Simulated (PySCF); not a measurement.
**SiGeBH6NO3**

The system: SiGeBH6NO3, a germylene (divalent Ge1, bonded to 1 N + 1 O); neutral, singlet. The structure, one conformer, was relaxed in the gas phase by PBE0-D3(BJ)/def2-SVP. No frequency run checks that it is a minimum.

SMILES: OB(O)[O][Ge][NH][SiH3]

```xyz
13

Ge    0.059   -0.872    0.638
N     1.473    0.034   -0.106
Si    3.176   -0.317    0.045
O    -1.156    0.272   -0.103
B    -2.512    0.169    0.022
O    -3.337    1.090   -0.564
O    -3.065   -0.859    0.730
H     1.194    0.837   -0.670
H     3.930    0.810    0.676
H     3.814   -0.603   -1.277
H     3.284   -1.528    0.913
H    -2.824    1.757   -1.031
H    -4.025   -0.807    0.734
```
Atoms count from 1 in this order.

Shieldings: GIAO PBE0/pcSseg-1. Shifts are against computed references at the same level: H TMS (σ 31.27 ppm), Si TMS (σ 352.0 ppm). Core levels by delta-SCF with SCAN, pcX-2 on the ionised atom and pcseg-1 elsewhere, spin-free X2C (2p3/2 is the spin-free 2p value less a third of a first-order spin-orbit splitting); from the vacuum level, for chosen atoms.

(1) Give the NMR and core-level values of the distinct atoms.

(2) Which of O4, O6 holds its core electrons tightest, and by how much against the loosest?

(3) By CAM-B3LYP/def2-SVPD (TDDFT singlets, Tamm-Dancoff triplets, ionisation by delta-SCF), where does absorption start, and what does vertical ionisation take?

Answers

(1) 
```tsv
atoms	bonded to	σ (ppm)	δ (ppm)	core level (eV)
Ge1	1 N + 1 O	1062.1	-	-
N2	1 Ge + 1 Si + 1 H	115.9	-	1s 403.99
Si3	1 N + 3 H	412.5	-60.5	2p3/2 107.02
O4	1 B + 1 Ge	93.9	-	1s 537.29
B5	3 O	80.6	-	1s 197.81
O6	1 B + 1 H	247.4	-	1s 538.89
O7	1 B + 1 H	253.0	-	-
H8	1 N	26.34	4.93	-
H9 H10 H11	1 Si	26.46	4.81	-
H12	1 O	28.49	2.77	-
H13	1 O	28.26	3.01	-
```

Values are those of this one static structure, with the three H of a rotating XH3 group averaged; atoms that internal rotation interchanges would show their mean in an NMR spectrum.

(2) O6 (bonded to 1 B + 1 H), by 1.60 eV over O4 (bonded to 1 B + 1 Ge).

(3) The lowest singlet lies at 4.75 eV (f 0.055), the strongest of the first 6 at 6.75 eV (f 0.229), the lowest triplet at 3.30 eV; vertical ionisation takes 9.61 eV.

Shieldings and excitations lack spin-orbit coupling, which matters at and next to atoms heavier than Zn.

The 3 runs behind this took 110 s in all, one thread each of AMD EPYC 9R45 96-Core on a shared host, launched as `OMP_NUM_THREADS=1 python cluster_run.py task.json out`.
